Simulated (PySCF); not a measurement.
`CC#[N]->[In]([Cl])([Cl])[Cl]` (In(NCMe)Cl3). Method: PySCF 2.14.0, PBE0-D3(BJ)/def2-SVP geometry optimisation, gas phase, def2 core potentials past Kr.

```
atom  x, y, z in Å
In1    0.1910    0.0422   -2.5450
N2     0.0844    0.0138   -0.2303
C3    -0.0131   -0.0161    0.9166
C4    -0.1423   -0.0561    2.3550
H5    -1.2059   -0.1194    2.6262
H6     0.2893    0.8561    2.7909
H7     0.3857   -0.9359    2.7493
Cl8    2.5163    0.0649   -2.8235
Cl9   -0.9995    2.0212   -2.9133
Cl10  -0.9812   -1.9474   -2.9214
```

(1) Which two atoms are farthest apart?

(2) Work out the bond lengths In1–Cl9, In1–Cl10, N2–C3, C3–C4, C4–H5, C4–H6, C4–H7 in bohr.

(3) Where is the centre of mass (commonest isotopes), and what is the radius of gyration?

(4) What is the repulsion energy of the bare nuclei, Σ ZA·ZB/RAB?

(5) How far apart are these pairs, which share no bond: In1···C3, In1···H6, C3···H6, C3···H7, C3···Cl10, H6···Cl10, Cl8···Cl10?

(6) What are the angles N2–In1–Cl10, In1–N2–C3, N2–C3–C4, C3–C4–H7?

(7) Write the matrix of distances between heavy atoms (Å, lower triangle).

Results:

(1) H5···Cl8, 6.60 Å; the next longest distance is 6.54 Å.

(2) For In1–Cl9 the difference vector is (-1.1905, 1.9790, -0.3683) Å, of length 2.3387 Å. 1 bohr = 0.529177 Å. In1–Cl9 4.419; In1–Cl10 4.421; N2–C3 2.176; C3–C4 2.730; C4–H5 2.078; C4–H6 2.077; C4–H7 2.077 bohr.

(3) Mass 260.837 u; centre at (0.151, 0.034, -2.112) Å; Rg = √(Σ m r²/M) = 2.074 Å. As Ia + Ib + Ic = 2 Σ m r², the three principal moments sum to 2243.7 u·Å².

(4) 1038.87 Eh over 45 pairs, with full nuclear charges and distances in bohr; the largest single term is 188.49 Eh (In1 with Cl9).

(5) In1···C3 3.468 Å (2 bonds apart); In1···H6 5.399 Å (4 bonds apart); C3···H6 2.089 Å (2 bonds apart); C3···H7 2.089 Å (2 bonds apart); C3···Cl10 4.404 Å (3 bonds apart); H6···Cl10 6.489 Å (5 bonds apart); Cl8···Cl10 4.036 Å (2 bonds apart).

(6) From the scalar product of the two bond vectors; for N2–In1–Cl10 it is -0.6898 Å² over 2.3173 × 2.3397 Å², cos θ = -0.1272. N2–In1–Cl10 97.3°; In1–N2–C3 177.6°; N2–C3–C4 179.7°; C3–C4–H7 109.7°.

(7) 
```
In1   0.000
N2    2.317  0.000
C3    3.468  1.151  0.000
C4    4.912  2.596  1.445  0.000
Cl8   2.342  3.555  4.516  5.822  0.000
Cl9   2.339  3.522  4.449  5.728  4.024  0.000
Cl10  2.340  3.496  4.404  5.668  4.036  3.969  0.000
```

Whether it is a minimum is left open (no frequencies).

Time and hardware: the PBE0-D3(BJ)/def2-SVP geometry optimisation behind this (10 atoms in its input) took 1.7 min on one thread of AMD EPYC 9R14, with a peak memory of 0.55 GiB. The host was shared, so the time is rough.
